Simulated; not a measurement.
Isoelectronic series with 7 electrons, all held in the configuration [He] 2s2 2p3, which need not be the ground one along the series. Method: Dirac Kohn-Sham, LDA (Slater exchange, Perdew-Wang correlation), spin-unpolarised, spherical densities, point nucleus; open shells fill j = l - 1/2 first; computed with a radial shooting solver on a logarithmic mesh with Libxc functionals. Total energies (hartree) and mean radii <r> (bohr):

ion    E (hartree)    2p3/2    2p1/2    2s1/2    1s1/2
N        -54.05528    1.482    1.480    1.329   0.2312
Mg5+    -186.12700   0.5757   0.5742   0.6295   0.1309
Cl10+   -400.34603   0.3634   0.3616   0.4111  0.09093
Ti15+   -697.57374   0.2659   0.2636   0.3046  0.06950
Co20+  -1079.08927   0.2096   0.2069   0.2413  0.05611
Ge25+  -1546.57380   0.1729   0.1698   0.1993  0.04693
Rb30+  -2102.14423   0.1471   0.1435   0.1693  0.04023
Mo35+  -2748.40267   0.1279   0.1238   0.1467  0.03511
Ag40+  -3488.50146   0.1131   0.1085   0.1291  0.03106
Te45+  -4326.22769   0.1013  0.09620   0.1149  0.02777
La50+   -5266.1127  0.09162  0.08605   0.1031  0.02503
Sm55+   -6313.5750  0.08359  0.07750  0.09324  0.02271
Ho60+   -7475.1084  0.07680  0.07017  0.08477  0.02071
Hf65+   -8758.5328  0.07097  0.06380  0.07740  0.01896
Ir70+  -10173.3356  0.06592  0.05817  0.07090  0.01741
Pb75+  -11731.1432  0.06149  0.05314  0.06511  0.01602
Fr80+  -13446.3911  0.05757  0.04860  0.05989  0.01477
U85+   -15337.3026  0.05408  0.04445  0.05513  0.01362

Timing: 18 timed runs behind this needed 0.04 to 0.05 s of wall time each (median 0.05 s), on one thread (processor not recorded).
